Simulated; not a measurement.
The numbers below are computed, except where a source is named.
Species: Fm79+. Configuration: [Ar] 3d3.

Code: a radial shooting solver on a logarithmic mesh with Libxc functionals. Model: Dirac Kohn-Sham, PBEsol, spin-unpolarised, spherical densities, point nucleus; open shells are shared between the two j in proportion to 2j + 1.

Energy parts (eV):
| part | energy |
|---|---|
| total | -744194.14 |
| kinetic | 1015033.46 |
| electron-nucleus | -1826141.01 |
| Hartree | 74941.11 |
| exchange-correlation | -8027.71 |

Orbitals (lengths in bohr, moments of r in powers of bohr; <r^-3> diverges for s and p1/2; r(max) is where P^2 peaks; r(90%) holds 90 % of the orbital's charge):
orbital  occ.  eigenvalue (eV)      <r>  <r^-3>  r(90%)    r(max)
1s1/2       2        -149385.0  0.01197       -  0.0224  0.006887
2s1/2       2        -34178.41  0.04909       -  0.0782   0.04233
2p1/2       2        -33307.95  0.03926       -  0.0672   0.02942
2p3/2       4        -27384.85  0.05045   48770  0.0820   0.03938
3s1/2       2        -13115.44   0.1238       -   0.183    0.1174
3p1/2       2        -12774.00   0.1151       -   0.174    0.1078
3p3/2       4        -11221.18   0.1327   14200   0.198    0.1258
3d3/2     1.2        -10785.06   0.1128    2594   0.173   0.09494
3d5/2     1.8        -10470.75   0.1178    1898   0.179   0.09955
4s1/2       0        -6779.452   0.2380       -   0.338    0.2398
4p1/2       0        -6631.181   0.2311       -   0.332    0.2326
4p3/2       0        -6037.676   0.2551    5688   0.364    0.2590

The highest occupied level is 3d5/2 at -10470.8 eV. For comparison, the ionisation energy in NIST's Atomic Spectra Database is 10860 eV (theoretical). In exact Kohn-Sham theory the highest level is minus the ionisation energy, but local and semilocal functionals leave it too shallow, through self-interaction and a potential that decays too fast; potentials with the right tail come closer. The density falls to 0.001 e/bohr^3 at r = 0.44 bohr. Summed over all electrons, <r^2> = 0.2174 bohr^2, which gives a Langevin (diamagnetic) susceptibility term of -0.172 x 10^-6 cm^3/mol.

Beside tabulated values, note that spin-unpolarised runs miss the spin-polarisation part of the exchange energy of open shells.

Timing: the run behind this took 0.08 s on one thread (processor not recorded).
